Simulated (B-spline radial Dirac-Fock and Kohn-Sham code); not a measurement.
Calculated with a radial atomic solver, using relativistic Hartree-Fock (Dirac-Fock) wave functions, averaged over the configuration.

Q: This computed X-ray form factor belongs to an atom or ion in its tabulated ground configuration. Which?

| sin θ/λ (Å⁻¹) | f₀ |
| --- | --- |
| 0.15 | 88.353 |
| 0.5 | 59.726 |
| 0.8 | 45.364 |
| 0.9 | 41.878 |
| 1.1 | 36.122 |
| 1.4 | 29.431 |
| 3.5 | 11.629 |
| 5 | 7.412 |
| 6 | 5.775 |

A: Es⁴⁺, with 95 electrons in [Rn] 5f9. f₀ tends to the number of electrons as s goes to zero, which the first rows give only roughly, and the rate of fall reflects the nuclear charge, 99.
